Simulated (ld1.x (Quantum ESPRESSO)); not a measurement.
## Plane-wave convergence, ultrasoft potential for germanium (Ge)

ld1.x (Quantum ESPRESSO) 7.5 input, shortened:

```
&input
   title='Ge', zed=32., rel=1, dft='PZ', iswitch=3,
   config='[Ar] 3d10 4s2 4p1.5'
 /
 &inputp
   pseudotype=3, tm=.true., lloc=-2, rcloc=1.90,
   nlcc=.true., new_core_ps=.true., rcore=1.35
 /
4
4S  1  0   2.00   0.00  1.30  1.65  0.0
4S  1  0   0.00  -0.05  1.30  1.65  0.0
4P  2  1   1.50   0.00  1.60  2.05  0.0
4P  2  1   0.00   0.80  1.60  2.05  0.0
 &test
   configts(1)='4s2 4p1.5'
 /
```

The pseudo-atom Hamiltonian at the reference potential is diagonalised in spherical Bessel functions j_l(qr) that vanish at 20 bohr, with q² up to the cutoff. All-electron valence levels (Ry): 4s -1.1648, 4p -0.5567.

Question: How do the lowest levels (Ry) of each channel move with the cutoff, and are there ghosts?

Answer:

| cutoff (Ry) | s #1 | p #1 | p #2 | d #1 | f #1 | f #2 | Σ f·Δε (mRy) |
| --- | --- | --- | --- | --- | --- | --- | --- |
| 8 | -1.1506 | -0.5547 | -0.0761 | -0.0659 | 0.0340 | 0.1435 | 31.6 |
| 10 | -1.1587 | -0.5560 | -0.0762 | -0.0664 | 0.0340 | 0.1435 | 13.7 |
| 12 | -1.1628 | -0.5564 | -0.0763 | -0.0666 | 0.0340 | 0.1435 | 4.8 |
| 15 | -1.1643 | -0.5566 | -0.0763 | -0.0667 | 0.0340 | 0.1435 | 1.5 |
| 18 | -1.1645 | -0.5567 | -0.0763 | -0.0667 | 0.0340 | 0.1435 | 0.8 |
| 21 | -1.1646 | -0.5568 | -0.0763 | -0.0667 | 0.0340 | 0.1435 | 0.7 |
| 25 | -1.1647 | -0.5568 | -0.0763 | -0.0667 | 0.0340 | 0.1435 | 0.5 |
| 400 | -1.1649 | -0.5568 | -0.0763 | -0.0667 | 0.0340 | 0.1435 | 0.0 |

Result: no extra level below or beside the all-electron valence levels (s, p, d, f tested); 10 mRy is reached at 12 Ry and 1 mRy at 18 Ry.

Time and hardware: the calculation behind this needed 1.4 s of wall time on one thread (processor not recorded).
